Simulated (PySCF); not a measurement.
Intended: C4H3O, doublet, at a GFN2-xTB geometry, B3LYP/6-31G, TDA in PySCF.

The PySCF input:
```python
from pyscf import gto, scf, dft, tdscf

mol = gto.Mole()
mol.atom = '''
    O    -0.00407297    0.07202035    1.17779240
    C     0.01523432    1.11149462    0.36439717
    C    -0.01720427   -1.02440881    0.38574577
    C     0.01590251    0.77672463   -0.94435828
    C    -0.00581900   -0.65162965   -0.92354072
    H    -0.03380726   -1.98146239    0.86699691
    H     0.02937772    1.41963845   -1.79726451
    H    -0.01166803   -1.28742368   -1.78553519
'''
mol.basis = '6-31g'
mol.spin = 1
mol.verbose = 4
mol.build()

mf = dft.UKS(mol)
mf.xc = 'b3lyp'
mf.kernel()
td = mf.TDA()
td.nstates = 5
td.analyze()
td.kernel()
```

Output, abridged:

```
diis_space = 8
diis_damp = 0
SCF conv_tol = 1e-09
SCF conv_tol_grad = None
SCF max_cycles = 50
direct_scf = True
direct_scf_tol = 1e-13
number electrons alpha = 18  beta = 17
XC library pyscf.dft.libxc version 7.1.2
    S. Lehtola, C. Steigemann, M. J. T. Oliveira, and M. A. L. Marques,  SoftwareX 7, 1–5 (2018)
XC functionals = b3lyp
    P. J. Stephens, F. J. Devlin, C. F. Chabalowski, and M. J. Frisch,  J. Phys. Chem. 98, 11623 (1994)
radial grids:
    Treutler-Ahlrichs [JCP 102, 346 (1995); DOI:10.1063/1.469408] (M4) radial grids

becke partition: Becke, JCP 88, 2547 (1988); DOI:10.1063/1.454033
pruning grids: <function nwchem_prune>
grids dens level: 3
symmetrized grids: False
atomic radii adjust function: <function treutler_atomic_radii_adjust>
small_rho_cutoff = 0
Set gradient conv threshold to 3.16228e-05
tot grids = 99984
init E= -230.302518004945

cycle= 1 E= -229.195570472328  delta_E= 1.11  |g|= 0.309  |ddm|=  2.2
cycle= 2 E= -229.150986660565  delta_E= 0.0446  |g|= 0.46  |ddm|= 0.653
cycle= 3 E= -229.242010198881  delta_E= -0.091  |g|= 0.0401  |ddm|= 0.355
cycle= 4 E= -229.242654951468  delta_E= -0.000645  |g|= 0.0265  |ddm|= 0.0726
cycle= 5 E= -229.243024405692  delta_E= -0.000369  |g|= 0.0107  |ddm|= 0.0353
cycle= 6 E= -229.243106725209  delta_E= -8.23e-05  |g|= 0.00357  |ddm|= 0.0151
cycle= 7 E= -229.243125115407  delta_E= -1.84e-05  |g|= 0.00282  |ddm|= 0.00904
cycle= 8 E= -229.243134440771  delta_E= -9.33e-06  |g|= 0.000926  |ddm|= 0.0054
cycle= 9 E= -229.243137883293  delta_E= -3.44e-06  |g|= 0.000327  |ddm|= 0.00531
cycle= 10 E= -229.243138087054  delta_E= -2.04e-07  |g|= 0.000244  |ddm|= 0.00104
cycle= 11 E= -229.243138171021  delta_E= -8.4e-08  |g|= 5.24e-05  |ddm|= 0.000687
cycle= 12 E= -229.243138180721  delta_E= -9.7e-09  |g|= 1.85e-05  |ddm|= 0.000264
cycle= 13 E= -229.24313818135  delta_E= -6.28e-10  |g|= 1.89e-05  |ddm|= 6.7e-05
Extra cycle  E= -229.243138181078  delta_E= 2.71e-10  |g|= 3.31e-05  |ddm|= 4.69e-05
converged SCF energy = -229.243138181078  <S^2> = 0.76056102  2S+1 = 2.0105333
Traceback (most recent call last):
  File "input.py", line 24, in <module>
  File "site-packages/pyscf/tdscf/uhf.py", line 573, in analyze
TypeError: unsupported operand type(s) for *: 'NoneType' and 'float'
```

What went wrong, and how is it mended?

td.analyze() was called ahead of td.kernel(). The run stops with an error: `TypeError: unsupported operand type(s) for *: 'NoneType' and 'float'`. Mend: kernel first.
```diff
 td.nstates = 5
+td.kernel()
 td.analyze()
-td.kernel()
```
The mended run converges to -229.24314 Eh.
